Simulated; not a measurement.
Basis sets compared for Cr(C6H5iPr)(CO)3 (C₁₂H₁₂CrO₃). Charge 0, multiplicity 1. Geometry r2SCAN-D4/def2-SVP. The program on 2 threads of AMD EPYC 7R13 on a shared host and a share (18 GiB) of an NVIDIA H100 80GB HBM3; times are rough, and most runs start from earlier orbitals.

```xyz
28

C     0.545   -0.378   -0.058
C     0.338   -1.841    0.282
C     1.674   -2.585    0.139
C    -0.285   -2.075    1.656
C     0.590    0.017   -1.433
C     0.790    1.365   -1.791
C     0.980    2.357   -0.788
C     0.939    1.975    0.567
C     0.740    0.613    0.933
C    -1.832    2.075    0.954
C    -2.188   -0.026   -0.475
C    -1.861    2.246   -1.604
Cr   -0.903    1.266   -0.396
O    -2.404    2.592    1.820
O    -2.981   -0.873   -0.522
O    -2.456    2.869   -2.381
H    -0.358   -2.240   -0.479
H     1.536   -3.663    0.317
H     2.407   -2.210    0.873
H     2.108   -2.457   -0.865
H     0.411   -1.808    2.468
H    -0.531   -3.141    1.779
H    -1.211   -1.494    1.786
H     0.402   -0.730   -2.209
H     0.760    1.656   -2.844
H     1.094    3.407   -1.065
H     1.024    2.734    1.348
H     0.672    0.350    1.990
```

Single mean-field runs in def2-TZVP are fitted with def2-universal-jkfit. The restricted singlet is unstable towards broken spin symmetry in Hartree–Fock (as tested in another run); at PBE-D4/def2-SVP, PBE-D4/def2-TZVP, PBE0-D4/def2-SVP, PBE0-D4/def2-TZVP this wasn't settled. No other spin state of charge 0 was run. Another isomer (singlet) lies 0.35 eV lower at PBE0-D4/def2-TZVP; other spin states weren't run for this one.

Binding counts from free atoms (C triplet, Cr septet, O triplet, H doublet) in the same basis, without a counterpoise term.

```json
{"level": "PBE-D4/def2-SVP", "functions": "301", "energy (Eh)": "-1733.1210", "HOMO (eV)": "-4.96", "LUMO (eV)": "-1.74", "binding per atom (eV)": "5.18", "wall time": "4.4 s"}
{"level": "PBE0-D4/def2-SVP", "functions": "301", "energy (Eh)": "-1733.1112", "HOMO (eV)": "-6.01", "LUMO (eV)": "-0.88", "binding per atom (eV)": "4.98", "wall time": "6.5 s"}
```

Q: Estimate the rows for PBE-D4/def2-TZVP (with forces), PBE0-D4/def2-TZVP.

A: 
```tsv
level	functions	energy (Eh)	HOMO (eV)	LUMO (eV)	binding per atom (eV)	wall time
PBE-D4/def2-TZVP (with forces)	582	-1734.0302	-5.11	-1.91	5.11	6 s
PBE0-D4/def2-TZVP	582	-1734.0124	-6.10	-1.02	4.91	5.5 s
```
